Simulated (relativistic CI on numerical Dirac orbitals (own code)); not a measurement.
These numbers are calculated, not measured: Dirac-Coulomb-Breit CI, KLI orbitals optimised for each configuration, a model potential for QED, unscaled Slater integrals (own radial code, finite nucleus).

The strongest absorption lines from the ground level of an ion, among the configurations computed and to levels below about 7580 eV (vacuum wavelength in Å, gf): 1.8621 (0.31), 2.3678 (1.3), 2.4185 (0.12), 2.5203 (4.7), 2.6580 (3.9), 2.9704 (0.42), 3.0965 (0.3), 3.3040 (0.23).

(1) Which ion is it?
A. Md LXXVI
B. Md LXXIV
C. Nh LXXXVI
D. Ac LXII

Results:

(1) B. Md LXXIV has 28 electrons and the ground level 3s2 3p6 3d10 1S_0; the strongest line goes to 3s2 3p6 3d9 4f 1P°_1. The pattern of lines fixes the number of electrons, and along that sequence the line energies rise steadily with the charge (about as its square where n changes within one kind of shell, about linearly where n is kept but much faster in heavy ions where fine structure, which grows about as Z⁴, sets the gap, and irregularly where shells cross), which fixes Z. Configurations outside the model, such as inner-shell arrays, can give stronger lines. At this charge energies of transitions that change n are usually good to better than 1 %, and those within a shell (Δn = 0) to a few per cent.

LS names give the leading component of a level, which can be under half, so a name can repeat, a term be missing and a line seem to break the LS rules.

Time and hardware: the calculation behind this took 0.63 s (wall time) on one thread (processor not recorded).
